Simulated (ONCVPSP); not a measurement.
# Cutoff test, molybdenum, ONCV

molybdenum (Mo), optimised norm-conserving Vanderbilt (ONCV), made with ONCVPSP 4.0.1 (PBEsol, scalar-relativistic). Core [Ar] 3d10 4s2, reference 4p6 4d5 5s0.75 5p0.25. Waves: 5s: rc 3.10 bohr, ncon 5, nbas 9, qcut 2.4 1/bohr, 2 projectors, debl 3.4 Ha; 4p+5p: rc 1.65 bohr, ncon 3, nbas 6, qcut 7.9 1/bohr, 2 projectors; 4d: rc 1.70 bohr, ncon 4, nbas 8, qcut 5.3 1/bohr, 2 projectors, debl 3.4 Ha. Local part: polynomial inside 1.35 bohr (lpopt 5, dvloc0 0 Ha). Core correction: Teter function, fcfact 2.75, rcfact 1.

Task: For each optimised wave give the share of its norm inside rc, the residual kinetic energy above qcut (Ha) and the cutoffs (Ha) for errors of 10, 1, 0.1 and 0.01 mHa per electron.

Result:

```
         wave  norm inside rc  residual KE  10 mHa  1 mHa  0.1 mHa  0.01 mHa
           5s           0.418      5.6e-04     1.5    2.7      8.7      20.7
s projector 2           0.150      3.7e-01    17.1   28.2     31.6      34.5
           4p           0.835      1.7e-06     9.0   16.2     23.4      27.5
           5p           0.019      1.8e-07     5.7    8.8     16.3      24.2
           4d           0.471      4.8e-03    12.6   28.1     75.8      88.2
d projector 2           0.125      2.8e-02    16.4   32.1     84.6     101.0
```

The occupied waves need 28 Ha and 76 Ha for 1 and 0.1 mHa. Note: ghosts flagged at negative energy: s at -15.7 eV; no localised positive-energy state flagged. A true bound ghost makes a file unfit for plane-wave use. 2 of 4 tests not solved or not reliable.

The ONCVPSP run behind this took 7 s of wall time on one thread (processor not recorded).
